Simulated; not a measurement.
Cost and result for the atomization energy of C₂H₇NSe, SMILES `CC(N)[SeH]` (11 atoms, 10 bonds).

```xyz
11

C    -0.338    0.463   -0.920
C     0.441   -0.204    0.196
N     0.421    0.470    1.471
Se   -0.244   -2.020    0.584
H    -1.397    0.537   -0.661
H     0.051    1.474   -1.082
H    -0.253   -0.086   -1.861
H     1.485   -0.329   -0.096
H    -0.526    0.718    1.732
H     0.977    1.315    1.440
H    -0.617   -2.339   -0.802
```

The species carries charge 0 and has multiplicity 1. Correlated methods include outer-core shells of Se, which these sets cover unevenly. Scalar relativity is left out up to krypton. Geometry: relaxed with PBE0-D4/def2-TZVP. It is one conformer, not always the lowest. Program: an electronic-structure code. All runs use 4 threads of an Arm Neoverse V2 on a shared host. Times are those of one run each, without the atoms' runs, and a repeat can differ threefold. Electronic energies, without spin–orbit coupling; frozen cores. CCSD(T)/CBS adds CCSD(T) − MP2 in def2-TZVPP to the MP2 limit, and its time is that of the two runs behind it. T1 = 0.009. With those shells the extrapolation isn't a true limit. B3LYP takes the VWN-RPA correlation (the form of Gaussian; ORCA's B3LYP/G). HSE06 is the plane-wave form, built on full-range PBE exchange.

CCSD(T)/CBS is a level of theory with its own doubt, some kJ/mol a heavy atom from the limit and from the frozen cores, so smaller differences don't rank the functionals.

```json
{"level": "BHLYP-D4/def2-TZVPP", "functions": "239", "wall time": "2.5 s"}
{"level": "HSE06-D4/def2-TZVPP", "functions": "239", "wall time": "2.6 s"}
{"level": "CAM-B3LYP-D4/def2-TZVPP", "functions": "239", "wall time": "2.8 s"}
{"level": "B3LYP-D4/def2-TZVPP (with forces)", "functions": "239", "wall time": "3.6 s"}
{"level": "r2SCAN-D4/def2-TZVPP (with forces)", "functions": "239", "wall time": "3.8 s"}
{"level": "r2SCANh-D4/def2-TZVPP", "functions": "239", "wall time": "4.2 s"}
{"level": "CCSD(T)/def2-SVP", "functions": "109", "wall time": "6 s"}
{"level": "ωB97X-V/def2-TZVPP", "functions": "239", "wall time": "6.5 s"}
{"level": "B97M-V/def2-TZVPP", "functions": "239", "wall time": "7.5 s"}
{"level": "ωB97M-V/def2-TZVPP (with forces)", "functions": "239", "wall time": "9 s"}
{"level": "MP2/def2-QZVPP", "functions": "470", "wall time": "19 s"}
{"level": "CCSD(T)/def2-TZVPP", "functions": "239", "wall time": "2.2 min"}
{"level": "CCSD(T)/CBS(def2)", "functions": "–", "wall time": "2.6 min"}
```

What atomization energy does each give, and how far from CCSD(T)/CBS? (An estimate is asked.)

The calculation gave: 
```
                             level  atomization (kcal/mol)  difference from CCSD(T)/CBS  per bond
               BHLYP-D4/def2-TZVPP                   893.9                        -27.3      -2.7
               HSE06-D4/def2-TZVPP                   923.6                          2.4       0.2
           CAM-B3LYP-D4/def2-TZVPP                   923.3                          2.1       0.2
 B3LYP-D4/def2-TZVPP (with forces)                   921.6                          0.4       0.0
r2SCAN-D4/def2-TZVPP (with forces)                   918.6                         -2.6      -0.3
             r2SCANh-D4/def2-TZVPP                   913.5                         -7.7      -0.8
                  CCSD(T)/def2-SVP                   867.3                        -53.9      -5.4
                ωB97X-V/def2-TZVPP                   922.1                          0.9       0.1
                 B97M-V/def2-TZVPP                   918.6                         -2.6      -0.3
  ωB97M-V/def2-TZVPP (with forces)                   920.8                         -0.4       0.0
                    MP2/def2-QZVPP                   918.1                         -3.1      -0.3
                CCSD(T)/def2-TZVPP                   896.3                        -24.9      -2.5
                 CCSD(T)/CBS(def2)                   921.2                          0.0       0.0
```

In def2-TZVPP, CCSD(T) changes the Hartree–Fock value by +248.3 kcal/mol (the triples alone add +13.7 kcal/mol) and MP2 changes it by +255.6 kcal/mol; breaking electron pairs costs correlation energy, which Hartree–Fock lacks. Leaving LDA and LC-ωPBE aside and taking each functional with its dispersion term where it has one, the values, not all of them listed here, spread over 45.8 kcal/mol, from BHLYP-D4 to PBE-D4. LDA lies +123.7 kcal/mol from PBE without D4, its usual overbinding. At CCSD(T), def2-SVP lies −53.9 kcal/mol from the extrapolated value and def2-TZVPP −24.9 kcal/mol: correlation converges slowly with the basis, and small sets miss more of it in the bonded molecule than in its fragments.

For some Ge, Se and Sn compounds the MP2-based and the directly extrapolated limit differ by 10 to 25 kJ/mol.
